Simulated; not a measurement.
`CBCS`. The species carries charge 0 and has multiplicity 1.

```tsv
atom	x (Å)	y (Å)	z (Å)
C1	-1.109	0.745	-0.505
B2	-0.160	-0.513	-0.451
C3	0.608	-0.912	0.843
S4	1.908	-0.016	-0.115
H5	-0.943	1.464	0.304
H6	-2.143	0.392	-0.405
H7	-1.060	1.280	-1.457
H8	-0.141	-1.303	-1.355
H9	0.431	-0.414	1.792
H10	0.960	-1.932	0.980
H11	1.647	1.208	0.370
```

Problem. List the harmonic frequencies (cm⁻¹, unscaled) at PBE0-D4/def2-TZVP. (Best estimate.)

Solution. The program gave: 179, 200, 258, 306, 442, 641, 738, 761, 793, 844, 914, 1013, 1039, 1057, 1111, 1230, 1333, 1446, 1455, 1467, 2584, 2716, 3024, 3085, 3116, 3125, 3199.

Problem. Is this a minimum?

Solution. Yes, all 27 modes are real.

Problem. Give the ideal-gas thermochemistry at 298.15 K and 1 bar (rigid rotor, harmonic oscillator; point group C1, symmetry number 1).

Solution. Zero-point energy 227.8 kJ/mol; H(298) − E = 245.6 kJ/mol; entropy 310.6 J/(mol·K), of which translation 162.5, rotation 105.5, vibration 42.5; G(298) − E = 153.0 kJ/mol.

Problem. And at 400, 500, 600, 800 and 1000 K?

Solution. 
```tsv
T (K)	H − E (kJ/mol)	S (J/mol/K)	G − E (kJ/mol)
400	256.3	341.5	119.7
500	269.0	369.6	84.2
600	283.3	395.8	45.9
800	316.0	442.7	-38.1
1000	352.8	483.6	-130.8
```

Problem. Rotational constants (cm⁻¹)?

Solution. 0.3605, 0.1321, 0.1121.

Wall-clock times of runs on this molecule (11 atoms): PBE0-D4/def2-TZVP relaxation, 40 s; PBE0-D4/def2-TZVP vibrational analysis, 3.7 min. They ran on 2 threads of Arm Neoverse V1. The hosts were shared, and the program was a development build.
